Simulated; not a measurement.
Spin states of CuH, started linear. Each multiplicity (1, 3) was relaxed separately from this start (or a copy with other small noise):

```xyz
2

Cu     0.0123    -0.0352    -0.8325
H     -0.0123     0.0352     0.8325
```

Charge 0. Energies are electronic, without zero-point terms. Only these multiplicities were tried. The multiplicity alone is fixed; the spatial state is the one that the search reached.

Problem. What spin state does r2SCANh/def2-TZVP (unrestricted) prefer here?

Solution. Singlet < triplet. The singlet lies lowest; the triplet follows 50.3 kcal/mol above it.

```tsv
state	ΔE (kcal/mol)	<S²>	point group	bonding	Hessian
singlet	0.0	0.00	C∞v	same bonds	minimum
triplet	50.3	2.01	C∞v	same bonds	minimum
```

- singlet: Bond lengths (Å): Cu1–H2 1.466.
- triplet: Bond lengths (Å): Cu1–H2 1.570.
